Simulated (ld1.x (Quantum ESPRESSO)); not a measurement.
## What one change does to a pseudopotential (Rn, TM)

```
Element                 : Rn (Z = 86)
Generator               : ld1.x (Quantum ESPRESSO) 7.5
Type                    : norm-conserving Troullier–Martins (Kleinman–Bylander form)
Functional              : LDA (PZ)
Relativity              : fully relativistic
Frozen core             : [Xe] 4f14 5d10
Valence charge          : 8
Reference configuration : 6s2 6p6
Partial waves           : 6s (bound): rc 1.45 bohr; 6p (bound): rc 1.50 bohr; 6d channel at -0.1 Ry: rc 1.50 bohr
Local potential         : all-electron potential smoothed inside 1.35 bohr (lloc = -1)
Core correction         : none
```

Open shells are filled in proportion to 2j + 1 (rel_dist='average').

Change: all radii scaled by about 0.89 (s 1.28, p 1.34, d 1.34 bohr); local potential all-electron potential smoothed inside 1.20 bohr (lloc = -1).

Cutoffs: the cutoffs (Ry, on a coarse ladder) from which the occupation-weighted sum of valence levels, in a spherical-Bessel basis at the reference potential, stays within 10 and 1 mRy of its value at 400 Ry; they do not see the model core or the augmentation charge, which bear on the density cutoff. Errors are all-electron minus pseudo energies relative to the spin-unpolarised reference configuration.

Task: Predict the effect on cutoff, ghosts and configuration errors.

Result: Both files keep a bound ghost (d, p, s); of the 6 tests that both files solve, the error grows in 2 and shrinks in 3 by more than 15 % and 0.3 meV (median size 25.7 → 16.3 meV).

```csv
quantity,base,changed
"cutoff, loose",140 Ry,300 Ry
"cutoff, tight",200 Ry,over 300 Ry
loose cutoff by channel (10 mRy a level),"s 40 Ry, p 110 Ry","s 110 Ry, p 230 Ry"
bound ghosts,"s, d3/2, d5/2, p3/2, p1/2","p3/2, s, d5/2, d3/2, p1/2"
"error for 6s2 6p5, meV [ΔE 12.21 eV]",-7.1,-4.5
"error for 6s2 6p4, meV [ΔE 33.11 eV]",-32,-28
"error for 6s2 6p3, meV [ΔE 63.41 eV]",-65,-78
"error for 6s2 6p5.5, meV [ΔE 5.07 eV]",-1.6,-0.8
"error for 6s1 6p6, meV [ΔE 26.85 eV]",-19,-1.0
"error for 6s2 6p2, meV [ΔE 103.70 eV]",-71,-147
```

 A true bound ghost makes a file unfit for plane-wave use even where its test errors are small: the radial tests pick states by their node count and pass the ghost by.

Run times: of two timed runs behind this, the shorter took 1.7 s of wall time and the longer 2.1 s, on one thread (processor not recorded).
